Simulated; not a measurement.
Results of a calculation; reference values are marked as such.
Question: The berkelium ion Bk2+, configuration [Rn] 5f7 6d2 (not the ground configuration). Code: a radial shooting solver on a logarithmic mesh with Libxc functionals. Model: Dirac Kohn-Sham, LDA (Slater exchange, Perdew-Wang correlation), spin-unpolarised, spherical densities, finite nucleus; open shells are shared between the two j in proportion to 2j + 1; Fermi nuclear charge, rms radius 5.82 fm (estimated from 0.836 A^(1/3) + 0.57 fm). Some entries of the table are withheld. Estimate them.

orbital,occ.,eigenvalue (eV),<1/r> (bohr^-1),<r> (bohr)
1s1/2,2,-131628.4,134.9,0.01261
2s1/2,2,-25112.59,34.55,0.05206
2p1/2,2,-24300.57,34.59,0.04178
2p3/2,4,-19309.80,24.23,0.05271
3s1/2,2,-6463.677,12.49,0.1359
3p1/2,2,-6084.553,12.42,0.1271
3p3/2,4,-4918.876,9.673,0.1467
3d3/2,4,-4314.443,9.580,0.1261
3d5/2,6,-4085.188,9.057,0.1318
4s1/2,2,-1713.568,5.366,0.2939
4p1/2,2,(1),5.263,0.2910
4p3/2,4,(2),4.316,0.3290
4d3/2,4,-946.5728,4.143,0.3235
4d5/2,6,-890.2266,3.959,0.3346
4f5/2,6,-521.7312,3.713,0.3190
4f7/2,8,-506.3933,3.644,0.3243
5s1/2,2,-407.8926,2.427,0.6012
5p1/2,2,(3),2.317,0.6207
5p3/2,4,(4),1.958,0.7007
5d3/2,4,-152.2593,1.742,0.7703
5d5/2,6,-140.3749,1.669,0.7977
6s1/2,2,-75.4821,1.032,1.306
6p1/2,2,-53.7942,0.9223,1.444
6p3/2,4,-40.3178,0.7690,1.683
5f5/2,3,(5),1.180,1.122
5f7/2,4,(6),1.149,1.153
6d3/2,0.8,-16.7753,(7),2.397
6d5/2,1.2,-15.7992,(8),2.511

Answer: 
(1) 4p1/2 eigenvalue (eV): -1538.368
(2) 4p3/2 eigenvalue (eV): -1226.093
(3) 5p1/2 eigenvalue (eV): -336.6190
(4) 5p3/2 eigenvalue (eV): -257.3239
(5) 5f5/2 eigenvalue (eV): -26.7416
(6) 5f7/2 eigenvalue (eV): -25.0828
(7) 6d3/2 <1/r> (bohr^-1): 0.5298
(8) 6d5/2 <1/r> (bohr^-1): 0.5033

Run time: the run behind this took 0.18 s of wall time on one thread (processor not recorded).
